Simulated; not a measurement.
Ho7+, configuration [Kr] 4d10 4f(5/2: 6, 7/2: 1) 5s2 5p(1/2: 1, 3/2: 4) (not the ground configuration). Method: Dirac Kohn-Sham, PBE, spin-unpolarised, spherical densities, finite nucleus; Fermi nuclear charge, rms radius 5.2022 fm; computed with a radial shooting solver on a logarithmic mesh with Libxc functionals.

Normalised radial functions P(r) = r R(r) (large component), r in bohr:

r           5s1/2
0.001124   0.0592
0.001475   0.0731
0.001952   0.0900
0.002562   0.1088
0.003362   0.1294
0.004413   0.1507
0.005793   0.1701
0.007604   0.1837
0.01006    0.1853
0.01321    0.1666
0.01733    0.1193
0.02275    0.0374
0.02986   -0.0757
0.0392    -0.1987
0.05145   -0.2854
0.06808   -0.2690
0.08936   -0.1029
0.1173     0.1755
0.154      0.4032
0.2021     0.3545
0.2652    -0.0436
0.3509    -0.5246
0.4606    -0.5677
0.6046    -0.0107
0.7936     0.7458
1.042      1.1196
1.367      0.9245
1.809      0.4571
2.375      0.1364
3.117      0.0216
4.091      0.0015

5s1/2: eigenvalue -152.60 eV, 4 radial nodes at r = 0.0251, 0.0995, 0.259, 0.607 bohr, <r> = 1.16 bohr, 90 % of the charge inside 1.64 bohr.

Cost: the run behind this took 0.18 s on one thread (processor not recorded).
